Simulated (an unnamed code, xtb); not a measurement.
Breaking the Ge1–H3 bond in BrGeH3 (SMILES [GeH3][Br]) (multiplicity 1 held, fragments rigid). Energies count from the point at 1.533 Å.
Geometry at that point (charge 0, multiplicity 1):
```
atom    x (Å)    y (Å)    z (Å)
----  -------  -------  -------
Ge    -1.1456   0.0468   0.0046
Br     1.1842  -0.0484  -0.0048
H     -1.5399   1.4838  -0.3541
H     -1.6070  -0.3323   1.4163
H     -1.6424  -0.9559  -1.0428
```

```json
[
 {"level": "GFN2-xTB", "energy at R = 4.905 Å (kJ/mol)": "388.0", "cost": "-"},
 {"level": "R-HF/cc-pVDZ", "energy at R = 4.905 Å (kJ/mol)": "712.8", "cost": "-"},
 {"level": "U-HF/cc-pVDZ", "energy at R = 4.905 Å (kJ/mol)": "285.4", "cost": "-"},
 {"level": "R-MP2/cc-pVDZ", "energy at R = 4.905 Å (kJ/mol)": "460.3", "cost": "-"},
 {"level": "U-MP2/cc-pVDZ", "energy at R = 4.905 Å (kJ/mol)": "340.0", "cost": "-"},
 {"level": "R-SCS-MP2/cc-pVDZ", "energy at R = 4.905 Å (kJ/mol)": "419.0", "cost": "-"},
 {"level": "U-SCS-MP2/cc-pVDZ", "energy at R = 4.905 Å (kJ/mol)": "349.7", "cost": "-"},
 {"level": "R-CCSD/cc-pVDZ", "energy at R = 4.905 Å (kJ/mol)": "393.5", "cost": "-"},
 {"level": "U-CCSD/cc-pVDZ", "energy at R = 4.905 Å (kJ/mol)": "350.8", "cost": "-"},
 {"level": "R-CCSD(T)/cc-pVDZ", "energy at R = 4.905 Å (kJ/mol)": "319.6", "cost": "-"},
 {"level": "U-CCSD(T)/cc-pVDZ", "energy at R = 4.905 Å (kJ/mol)": "350.8", "cost": "-"},
 {"level": "R-CCSDT/cc-pVDZ", "energy at R = 4.905 Å (kJ/mol)": "353.6", "cost": "-"},
 {"level": "R-CCSDT(Q)/cc-pVDZ", "energy at R = 4.905 Å (kJ/mol)": "349.1", "cost": "-"},
 {"level": "CASSCF(2,2)/cc-pVDZ", "energy at R = 4.905 Å (kJ/mol)": "326.6", "cost": "-"},
 {"level": "SC-NEVPT2 on CASSCF(2,2)/cc-pVDZ", "energy at R = 4.905 Å (kJ/mol)": "339.8", "cost": "×1"},
 {"level": "FIC-NEVPT4(SD) on CASSCF(2,2)/cc-pVDZ", "energy at R = 4.905 Å (kJ/mol)": "350.3", "cost": "×1"},
 {"level": "FIC-MRCISD on CASSCF(2,2)/cc-pVDZ", "energy at R = 4.905 Å (kJ/mol)": "350.2", "cost": "-"},
 {"level": "FIC-MRCISD+Q on CASSCF(2,2)/cc-pVDZ", "energy at R = 4.905 Å (kJ/mol)": "352.1", "cost": "×1"}
]
```

The rows run from 285.4 (U-HF/cc-pVDZ) to 712.8 kJ/mol (R-HF/cc-pVDZ). In cc-pVDZ the value moves R-HF 712.8, R-MP2 460.3, R-CCSD 393.5, R-CCSD(T) 319.6, a shift of -393.2 from R-HF to R-CCSD(T). At this stretch restricted coupled cluster breaks down: R-CCSD ends too high and R-CCSD(T) too low beside U-CCSD(T) (350.8) and FIC-MRCISD+Q (352.1), which is a failure of these methods on a closed-shell reference and not the bond's true energy.

R- and RO- levels are restricted; in cc, def2 and unpolarised 6-31G sets they are followed outwards from rest. Unrestricted levels (U-) break spin symmetry where that is lower. Active spaces are followed from a long bond inwards. Curves can end on different states.

Cores are frozen in the correlated methods. Filled d and f shells under p-block atoms count as core.

Doubts at one or more of the structures used: a restricted determinant that unrestricted orbitals would lower (R-HF/cc-pVDZ, R-MP2/cc-pVDZ, R-SCS-MP2/cc-pVDZ, R-CCSD/cc-pVDZ, R-CCSD(T)/cc-pVDZ, R-CCSDT/cc-pVDZ, R-CCSDT(Q)/cc-pVDZ); a spin-contaminated determinant (U-HF/cc-pVDZ, U-MP2/cc-pVDZ, U-SCS-MP2/cc-pVDZ, U-CCSD/cc-pVDZ, U-CCSD(T)/cc-pVDZ); other coupled-cluster roots lie near (R-CCSD/cc-pVDZ, R-CCSD(T)/cc-pVDZ, R-CCSDT/cc-pVDZ, R-CCSDT(Q)/cc-pVDZ); T1 above 0.05 (R-CCSD/cc-pVDZ, R-CCSD(T)/cc-pVDZ, R-CCSDT/cc-pVDZ, R-CCSDT(Q)/cc-pVDZ).

Programs: unnamed code; xtb for the GFN methods.  The GFN methods have no spin term and hold the electronic entropy of 300 K.

Costs are rough ratios of core time to FIC-MRCISD+Q on CASSCF(2,2)/cc-pVDZ (about 5 s over the structures, on one shared machine); a dash marks a level with no comparable run of its own.
